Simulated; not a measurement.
A set of 12 reactions (ligand exchange), with CCSD(T)/CBS values in kJ/mol:

| reaction | ΔE |
| --- | --- |
| `C[S][Ti]([OH])([Cl])[Cl]` + HCl → `C[S][Ti]([Cl])([Cl])[Cl]` + H₂O | -23.0 |
| `CB(N)[SiH2][SiH3]` + HBr → `CB(N)Br` + `[SiH3][SiH3]` | -98.4 |
| `CSBS` + `CCO` → `CCOBS` + CH₃SH | -46.5 |
| `[SiH3][SiH2]BC=S` + `[OH][AlH2]` → `[AlH2][O]B[SiH2][SiH3]` + `C=S` | -94.6 |
| `CN([SiH3])[SiH2]F` + `[NH2][Zn][OH]` → `[NH2][Zn][O][SiH3]` + `CN[SiH2]F` | -58.0 |
| `[F][Ge]([F])([F])[GeH3]` + CH₃NH₂ → `C[NH][GeH3]` + `[F][GeH]([F])[F]` | 40.8 |
| `O[Si](O)(F)O[SiH3]` + `C=C[Si](O)(O)O` → `C=C[Si](O)(O)O[SiH3]` + `O[Si](O)(O)F` | 1.6 |
| `CO[SiH2]S[SiH2]OC` + `BN` → `BN[SiH2]OC` + `CO[SiH2]S` | 19.8 |
| `CCBC(=O)O` + CH₃SH → `CCBSC` + `O=CO` | -91.3 |
| `[GeH3][SeH]` + HCl → `[Cl][GeH3]` + H₂Se | -12.4 |
| `FCO[SiH2]F` + `N[Si](O)(O)F` → `O[Si](O)(F)N[SiH2]F` + `OCF` | 25.5 |
| `C[SiH](N)[SiH2]O` + H₂Se → `C[SiH](N)[SeH]` + `O[SiH3]` | -87.0 |

Program: an electronic-structure code. Geometries: PBE0-D4/def2-TZVP. ΔE: electronic, gas phase. CBS: MP2 limit from def2 TZ/QZ plus the TZ coupled-cluster correction, frozen cores. This one scheme is used for every species. DFT in def2-TZVPP. B3LYP here is the variant with VWN-RPA as its local correlation; programs differ in this. For Br, Ge, Se, Ti outer-core shells are correlated without core-valence functions, which leaves a few kJ/mol of doubt a bond. Scalar relativity is left out up to krypton. Each species was taken in one conformer, which may not be the lowest. Close contacts that the SMILES don't draw, and that count in the energies: S···B 2.18 Å in `[SiH3][SiH2]BC=S`.

Task: Give the mean, mean absolute and largest difference (level minus CCSD(T)/CBS, kJ/mol) for: r2SCAN-D4, PBE0-D4, B3LYP-D4, ωB97X-V, r2SCAN, PBE0, B3LYP, MP2/def2-TZVPP, SCS-MP2/def2-TZVPP, CCSD(T)/def2-TZVPP, MP2/def2-QZVPP, SCS-MP2/def2-QZVPP, MP2/CBS(def2), CCSD/CBS(def2). (An estimate is asked.)

Result: The calculation gave: 
```
             level  mean  mean absolute  largest
         r2SCAN-D4   3.3            4.0     16.0
           PBE0-D4   4.7            5.9     13.7
          B3LYP-D4   1.7            3.8      8.1
           ωB97X-V   0.9            3.8     14.6
            r2SCAN   2.8            3.7     15.2
              PBE0   3.2            4.2     10.0
             B3LYP  -0.9            6.5    -12.1
    MP2/def2-TZVPP  -2.1            4.2     -9.1
SCS-MP2/def2-TZVPP  -4.0            4.4    -11.2
CCSD(T)/def2-TZVPP  -0.5            2.5      6.6
    MP2/def2-QZVPP  -2.0            4.9    -11.2
SCS-MP2/def2-QZVPP  -3.9            4.4     -8.9
     MP2/CBS(def2)  -1.7            5.6    -13.4
    CCSD/CBS(def2)  -1.4            3.2    -10.2
```

The largest T1 diagnostic in the set is 0.026, for `C[S][Ti]([Cl])([Cl])[Cl]` (customary mark 0.02).

CCSD(T)/CBS is a level of theory with its own doubt, and the functionals carry their triple-zeta basis error, so these figures describe this set and don't rank the functionals.

Wall-clock times of runs on species here (2 to 17 atoms): PBE0-D4/def2-TZVPP single point (45 runs), 0.2 to 12 s each on 2 to 8 threads, plus one NVIDIA H100 GPU for 4 of the runs; B3LYP-D4/def2-TZVPP single point (45 runs), 0.25 to 14 s each on 2 to 8 threads, plus one NVIDIA H100 GPU for 4 of the runs; wB97X-V/def2-TZVPP single point (45 runs), 0.5 to 19 s each on 2 to 8 threads, plus one NVIDIA H100 GPU for 4 of the runs; MP2/def2-QZVPP single point (33 runs), 4.3 to 49 s each on 2 to 8 threads, plus one NVIDIA H100 GPU for 4 of the runs; PBE0-D4/def2-TZVP relaxation (45 runs), 0.65 s to 3.8 min each on 2 to 8 threads, plus one NVIDIA H100 GPU for 5 of the runs; PBE0-D4/def2-TZVP vibrational analysis (33 runs), 0.8 s to 4.3 min each on 2 to 8 threads, plus one NVIDIA H100 GPU for one of the runs. They ran on various AMD EPYC, Arm Neoverse and Intel Xeon processors (where recorded). Some hosts and some GPUs were shared with other jobs. The program was a development build.
